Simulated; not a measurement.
Species: Lr4+. Configuration: [Rn] 5f13. All-electron calculation, scalar-relativistic Kohn-Sham, PBE, spin-unpolarised, spherical densities, finite nucleus; Fermi nuclear charge, rms radius 5.95 fm (estimated from 0.836 A^(1/3) + 0.57 fm). Program: a radial shooting solver on a logarithmic mesh with Libxc functionals.

Normalised radial functions P(r) = r R(r), r in bohr:

r             4f       6s
0.001007  0.0000   0.1028
0.001343  0.0000   0.1187
0.001792  0.0000   0.1346
0.002409  0.0000   0.1490
0.003213  0.0000   0.1585
0.004285  0.0000   0.1593
0.005715  0.0001   0.1460
0.007684  0.0003   0.1113
0.01025   0.0008   0.0518
0.01367   0.0023  -0.0328
0.01838   0.0063  -0.1334
0.02451   0.0166  -0.2134
0.03269   0.0420  -0.2263
0.0436    0.1006  -0.1252
0.05862   0.2298   0.0913
0.07819   0.4685   0.2926
0.1043    0.8531   0.2803
0.1402    1.3644  -0.0505
0.187     1.8116  -0.4091
0.2494    1.9586  -0.3154
0.3327    1.6569   0.2711
0.4473    1.0277   0.6352
0.5965    0.4503   0.1396
0.7956    0.1273  -0.7447
1.07      0.0199  -1.1348
1.427     0.0017  -0.8487
1.903     0.0001  -0.3803
2.538     0.0000  -0.0998
3.412     0.0000  -0.0129
4.551     0.0000  -0.0007

4f: eigenvalue -697.96 eV, 0 radial nodes, <r> = 0.290 bohr, 90 % of the charge inside 0.443 bohr. 6s: eigenvalue -113.19 eV, 5 radial nodes at r = 0.0123, 0.0524, 0.135, 0.295, 0.624 bohr, <r> = 1.16 bohr, 90 % of the charge inside 1.64 bohr.

The calculation behind this took 0.23 s of wall time on one thread (processor not recorded).
